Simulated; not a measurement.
Results of a calculation; reference values are marked as such.
Ta61+, configuration [He] 2s1.5 2p6 3s2 3p0.5 (fractional occupations, a model configuration). Code: a radial shooting solver on a logarithmic mesh with Libxc functionals. Model: scalar-relativistic Kohn-Sham, r2SCAN, spin-unpolarised, spherical densities, finite nucleus; meta-GGA in the generalised Kohn-Sham scheme; Fermi nuclear charge, rms radius 5.3507 fm.

Unscreened Slater integrals over Kohn-Sham orbitals (cm^-1). Empty in this configuration: 3d.

integral     value
F0(3p,3p)  1081900
F2(3p,3p)   540370
F0(3p,3s)  1067400
G1(3p,3s)   689060
F0(3p,2p)  1428300
F2(3p,2p)   374430
G0(3p,2p)   149790
G2(3p,2p)   166610
F0(3p,2s)  1389200
G1(3p,2s)   118590
F0(3p,3d)  1138100
F2(3p,3d)   543800
G1(3p,3d)   559430
G3(3p,3d)   381240
F0(3s,3s)  1056500
F0(3s,2p)  1379800
G1(3s,2p)   146500
F0(3s,2s)  1354100
G0(3s,2s)   118340
F0(3s,3d)  1122900
G2(3s,3d)   429630
F0(2p,2p)  2889600
F2(2p,2p)  1369300
F0(2p,2s)  2684800
G1(2p,2s)  1535000
F0(2p,3d)  1553000
F2(2p,3d)   492610
G1(2p,3d)   474400
G3(2p,3d)   274140
F0(2s,2s)  2556700
F0(2s,3d)  1535300
G2(2s,3d)   425800
F0(3d,3d)  1237900
F2(3d,3d)   645600
F4(3d,3d)   419110

Derived for the open shells (J is the average intra-shell exchange parameter used in DFT+U). 3p: J = F2/5 = 108100 cm^-1.

Cost: the calculation behind this took 0.05 s of wall time on one thread (processor not recorded).
